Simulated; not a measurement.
CH$_{5}$FOSSi, singlet: at the start structure of a reaction step.

in.yaml

```yaml
crystal:
  periodic: [false, false, false]
  atoms:
    - {symbol: H, position_ang: [-0.047034, 1.014480, -1.574914]}
    - {symbol: O, position_ang: [-0.123980, 0.096971, -1.217231]}
    - {symbol: C, position_ang: [0.016849, 0.084855, 0.087268]}
    - {symbol: Si, position_ang: [-0.115824, -1.662283, 0.840369]}
    - {symbol: S, position_ang: [0.286131, 1.406019, 1.028501]}
    - {symbol: H, position_ang: [0.258980, 2.602384, -0.616395]}
    - {symbol: F, position_ang: [0.169639, 2.717571, -1.570019]}
    - {symbol: H, position_ang: [0.023887, -1.551498, 2.307195]}
    - {symbol: H, position_ang: [0.968583, -2.488045, 0.253814]}
    - {symbol: H, position_ang: [-1.437331, -2.220453, 0.461411]}
basis:
  gaussian: {orbitals: def2-TZVPP}
hamiltonian: {xc: {name: B97M-V}}
```

Launched with

```bash
dft run in.yaml --threads 4 --pin off --events-out ev --progress --plain --max-ram 9574MiB
```

What the program printed:

```
Functional definition: B97M-V
  name "B97M-V"
  cite "Mardirossian & Head-Gordon, J. Chem. Phys. 142, 074111 (2015) doi:10.1063/1.4907719"
  cite "Becke, J. Chem. Phys. 107, 8554 (1997) doi:10.1063/1.475007"
  cite "Vydrov & Van Voorhis, J. Chem. Phys. 133, 244103 (2010) doi:10.1063/1.3521275"
  # Of w^i u^j: cxij and so on, Table III.
  parameter cx00 = 1.000
  parameter cx01 = 1.308
  parameter cx02 = 1.901
  parameter cx10 = 0.416
  parameter cx11 = 3.070
  parameter css00 = 1.000
  parameter css02 = -1.855
  parameter css10 = -5.668
  parameter css32 = -20.497
  parameter css42 = -20.364
  parameter cos00 = 1.000
  parameter cos01 = 1.573
  parameter cos03 = -6.298
  parameter cos10 = 2.535
  parameter cos32 = -6.427
  parameter b = 6.0
  parameter c = 0.01
  gx(w, u) = cx00 + cx01*u + cx02*u^2 + (cx10 + cx11*u)*w
  gss(w, u) = css00 + css02*u^2 + css10*w + (css32*w^3 + css42*w^4)*u^2
  gos(w, u) = cos00 + cos01*u + cos03*u^3 + cos10*w + cos32*w^3*u^2
  exchange = spin_sum(e_x_unif_s*gx(b97_w, b97_u_x))
  correlation = spin_sum(e_c_pw_mod_same_spin*gss(b97_w, b97_u_same))
      + integral(e_c_pw_mod_opposite_spin*gos(b97_w_opposite, b97_u_opposite)) + vv10(b, c)
1354 factors; their error is unknown
mean field evaluation 1: about -24585.3402 eV, gradient 5.9e1 eV
mean field evaluation 2: about -24561.8844 eV, gradient 1.2e2 eV
mean field evaluation 4: about -24591.8554 eV, gradient 1.1e1 eV
mean field evaluation 8: about -24592.0861 eV, gradient 1.2e-1 eV
mean field evaluation 16: about -24592.0646 eV, gradient 1.1e-3 eV
mean field -24592.06458358 eV, -903.7417043464 hartree, gradient 3.8e-5 eV, S^2 0.000000; 0 other end points of the search recorded, 0 dependent functions left out
reference -24592.06464335 eV, -903.7417065431 hartree; 29, 29 occupied and 218, 218 virtual orbitals, 1354 factors
Total energy: -24592.06464335 eV, -903.7417065431 hartree
```

Hardware: 4 CPU threads of an Intel Xeon, shared host. Wall time about 11 s.
